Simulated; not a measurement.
Reactions of `[F][Al]([Br])[Br]`.

Computed with an electronic-structure code on PBE0-D4/def2-TZVP structures; ΔE is electronic, products minus reactants. CBS: MP2 limit from def2 TZ/QZ plus the TZ coupled-cluster correction, frozen cores. This one scheme is used for every species, atoms too. No spin–orbit coupling; open shells (•) take unrestricted orbitals. Spin–orbit coupling would lower the free atoms: a little for Al, F; clearly for Br. def2 core potentials past Kr. For Br, Cd, Mg, Mo outer-core shells are correlated without core-valence functions, so the limit isn't a true one: a few kJ/mol of doubt a bond, and 10 to 20 or more in all where bonds break to atoms. Scalar relativity is left out up to krypton. Each species was taken in one conformer, which may not be the lowest.

(1) Order these by ΔE at CCSD(T)/CBS, lowest first. (Best estimate.)
A. `[F][Al]([Br])[Br]` + CH₄ → `[CH3][Al]([Br])[Br]` + H–F
B. `[F][Al]([Br])[Br]` → Al• + 2 Br• + F•
C. `[F][Al]([Br])[Br]` + H₂ → `[Br][AlH][Br]` + H–F
D. `[F][Al]([Br])[Br]` + `[O]=[Mo]([OH])([F])([F])[Cl]` → `[OH][Al]([Br])[Br]` + `[O]=[Mo]([F])([F])([F])[Cl]`
E. `[F][Al]([Br])[Br]` + `[CH3][Cd][Br]` → `[Br][Al]([Br])[Br]` + `[CH3][Cd][F]`
F. `[F][Al]([Br])[Br]` + `C[O][Mg][CH3]` → `C[O][Al]([F])[Br]` + `[CH3][Mg][Br]`
G. `[F][Al]([Br])[Br]` + H₂ → `[F][AlH][Br]` + HBr

Largest T1 diagnostic: 0.024, for `[O]=[Mo]([OH])([F])([F])[Cl]`.

## Answers

(1) F (-67.6 kJ/mol), D (+26.8 kJ/mol), E (+122.2 kJ/mol), G (+135.1 kJ/mol), C (+154.1 kJ/mol), A (+169.4 kJ/mol), B (+1368.6 kJ/mol).

Wall times of runs on species here (2 to 10 atoms): PBE0-D4/def2-TZVP relaxation (17 runs), 0.15 to 72 s each; PBE0-D4/def2-TZVP vibrational analysis (17 runs), 0.15 s to 2.4 min each. They ran on 2 to 4 threads of various AMD EPYC, Arm Neoverse and Intel Xeon processors (where recorded). Some hosts were shared with other jobs. The program was a development build.
